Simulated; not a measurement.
Geometry optimisation, DFT PBE-D3(BJ), scalar-relativistic, plane waves, PAW.

Input:

```yaml
crystal:
  lattice:
    - [5.048742, 0.0, 0.0]
    - [0.0, 10.097485, 0.0]
    - [0.0, 0.0, 15.1647]
  atoms:
    - { symbol: H, position: [0.4277868, 0.0, 0.0659426] }
    - { symbol: H, position: [0.0722132, 0.0, 0.0659426] }
    - { symbol: H, position: [0.9277868, 0.0, 0.0659426] }
    - { symbol: H, position: [0.5722132, 0.0, 0.0659426] }
    - { symbol: H, position: [0.4277868, 0.25, 0.0659426] }
    - { symbol: H, position: [0.0722132, 0.25, 0.0659426] }
    - { symbol: H, position: [0.9277868, 0.25, 0.0659426] }
    - { symbol: H, position: [0.5722132, 0.25, 0.0659426] }
    - { symbol: H, position: [0.4277868, 0.5, 0.0659426] }
    - { symbol: H, position: [0.0722132, 0.5, 0.0659426] }
    - { symbol: H, position: [0.9277868, 0.5, 0.0659426] }
    - { symbol: H, position: [0.5722132, 0.5, 0.0659426] }
    - { symbol: H, position: [0.4277868, 0.75, 0.0659426] }
    - { symbol: H, position: [0.0722132, 0.75, 0.0659426] }
    - { symbol: H, position: [0.9277868, 0.75, 0.0659426] }
    - { symbol: H, position: [0.5722132, 0.75, 0.0659426] }
    - { symbol: C, position: [0.25, 0.0, 0.1077964] }
    - { symbol: C, position: [0.75, 0.0, 0.1077964] }
    - { symbol: C, position: [0.25, 0.25, 0.1077964] }
    - { symbol: C, position: [0.75, 0.25, 0.1077964] }
    - { symbol: C, position: [0.25, 0.5, 0.1077964] }
    - { symbol: C, position: [0.75, 0.5, 0.1077964] }
    - { symbol: C, position: [0.25, 0.75, 0.1077964] }
    - { symbol: C, position: [0.75, 0.75, 0.1077964] }
    - { symbol: C, position: [0.25, 0.125, 0.1666502] }
    - { symbol: C, position: [0.75, 0.125, 0.1666502] }
    - { symbol: C, position: [0.25, 0.375, 0.1666502] }
    - { symbol: C, position: [0.75, 0.375, 0.1666502] }
    - { symbol: C, position: [0.25, 0.625, 0.1666502] }
    - { symbol: C, position: [0.75, 0.625, 0.1666502] }
    - { symbol: C, position: [0.25, 0.875, 0.1666502] }
    - { symbol: C, position: [0.75, 0.875, 0.1666502] }
    - { symbol: C, position: [0.0, 0.125, 0.225504] }
    - { symbol: C, position: [0.5, 0.125, 0.225504] }
    - { symbol: C, position: [0.0, 0.375, 0.225504] }
    - { symbol: C, position: [0.5, 0.375, 0.225504] }
    - { symbol: C, position: [0.0, 0.625, 0.225504] }
    - { symbol: C, position: [0.5, 0.625, 0.225504] }
    - { symbol: C, position: [0.0, 0.875, 0.225504] }
    - { symbol: C, position: [0.5, 0.875, 0.225504] }
    - { symbol: C, position: [0.0, 0.0, 0.2843578] }
    - { symbol: C, position: [0.5, 0.0, 0.2843578] }
    - { symbol: C, position: [0.0, 0.25, 0.2843578] }
    - { symbol: C, position: [0.5, 0.25, 0.2843578] }
    - { symbol: C, position: [0.0, 0.5, 0.2843578] }
    - { symbol: C, position: [0.5, 0.5, 0.2843578] }
    - { symbol: C, position: [0.0, 0.75, 0.2843578] }
    - { symbol: C, position: [0.5, 0.75, 0.2843578] }
    - { symbol: C, position: [0.25, 0.0484534, 0.3405738] }
    - { symbol: C, position: [0.75, 0.0484534, 0.3405738] }
    - { symbol: C, position: [0.25, 0.2015466, 0.3168345] }
    - { symbol: C, position: [0.75, 0.2015466, 0.3168345] }
    - { symbol: C, position: [0.25, 0.5484534, 0.3405738] }
    - { symbol: C, position: [0.75, 0.5484534, 0.3405738] }
    - { symbol: C, position: [0.25, 0.7015466, 0.3168345] }
    - { symbol: C, position: [0.75, 0.7015466, 0.3168345] }
    - { symbol: Si, position: [0.167618, 0.0741251, 0.4625677], spin: 1.0 }
magnetization:
  spin_polarized: true
basis:
  ecutwfc: 420.0
kpoints:
  mp_grid: { grid: [3, 2, 1] }
hamiltonian:
  xc: pbe
  dispersion: d3bj
  pseudopotentials: { kind: paw, paw: { folder: soft_1 } }
scf:
  occupations: { method: gaussian, width: 0.05 }
  lower_state_search: "off"
relax:
  f_tol: 0.03
  max_steps: 60
  adjacent_minimum: "off"
  constraints:
    - { sites: [0, 1, 2, 3, 4, 5, 6, 7, 8, 9, 10, 11, 12, 13, 14, 15, 16, 17, 18, 19, 20, 21, 22, 23, 24, 25, 26, 27, 28, 29, 30, 31] }
```

Launched with:

```bash
$ dft run input.yaml --threads 4 --pin off --max-ram 10240MiB --backend cpu --events-out ev --progress --plain --runs-dir out
```

**Question.** Where does it end, and by what steps?

**Answer.** The forces met the threshold. Limits of this set-up: coarse k mesh, thin slab, slab without dipole correction, a typed lattice constant that wasn't relaxed here. After 8 steps the energy has fallen by 6.800 eV; Si57 moved furthest, 0.67 Å. Joined: C51–Si57 (2.59 → 1.91 Å).

| step | energy less start (eV) | largest force component (eV/Å) | accepted |
| --- | --- | --- | --- |
| 0 | 0.0000 | 6.748 | yes |
| 1 | -4.4421 | 3.949 | yes |
| 2 | -6.3126 | 0.968 | yes |
| 3 | -6.5490 | 0.598 | yes |
| 4 | -6.6942 | 0.553 | yes |
| 5 | -6.7666 | 0.457 | yes |
| 6 | -6.7910 | 0.209 | yes |
| 7 | -6.7995 | 0.050 | yes |
| 8 | -6.7998 | 0.021 | yes |

```xyz
57
Lattice="5.0487 0.0000 0.0000 0.0000 10.0975 0.0000 0.0000 0.0000 15.1647" Properties=species:S:1:pos:R:3
H 2.160 0.000 1.000
H 0.365 0.000 1.000
H 4.684 0.000 1.000
H 2.889 0.000 1.000
H 2.160 2.524 1.000
H 0.365 2.524 1.000
H 4.684 2.524 1.000
H 2.889 2.524 1.000
H 2.160 5.049 1.000
H 0.365 5.049 1.000
H 4.684 5.049 1.000
H 2.889 5.049 1.000
H 2.160 7.573 1.000
H 0.365 7.573 1.000
H 4.684 7.573 1.000
H 2.889 7.573 1.000
C 1.262 0.000 1.635
C 3.787 0.000 1.635
C 1.262 2.524 1.635
C 3.787 2.524 1.635
C 1.262 5.049 1.635
C 3.787 5.049 1.635
C 1.262 7.573 1.635
C 3.787 7.573 1.635
C 1.262 1.262 2.527
C 3.787 1.262 2.527
C 1.262 3.787 2.527
C 3.787 3.787 2.527
C 1.262 6.311 2.527
C 3.787 6.311 2.527
C 1.262 8.835 2.527
C 3.787 8.835 2.527
C 0.013 1.262 3.340
C 2.511 1.262 3.341
C -0.001 3.787 3.514
C 2.526 3.787 3.514
C 0.000 6.311 3.328
C 2.525 6.311 3.328
C -0.001 8.835 3.514
C 2.525 8.835 3.514
C 0.012 0.082 4.346
C 2.512 0.082 4.347
C 0.012 2.443 4.346
C 2.512 2.443 4.347
C 0.000 5.133 4.359
C 2.524 5.133 4.360
C 0.000 7.489 4.360
C 2.524 7.489 4.360
C 1.262 0.447 5.144
C 3.787 0.561 5.022
C 1.262 2.078 5.143
C 3.787 1.963 5.022
C 1.262 5.617 5.048
C 3.786 5.616 5.048
C 1.262 7.005 5.048
C 3.786 7.006 5.048
Si 1.252 1.262 6.875
```

Whether the end is a true minimum wasn't checked by a vibrational analysis.

Time of the run: 7.3 min on 4 threads of Arm Neoverse V1, with other jobs on the host, peak memory 2.4 GiB.
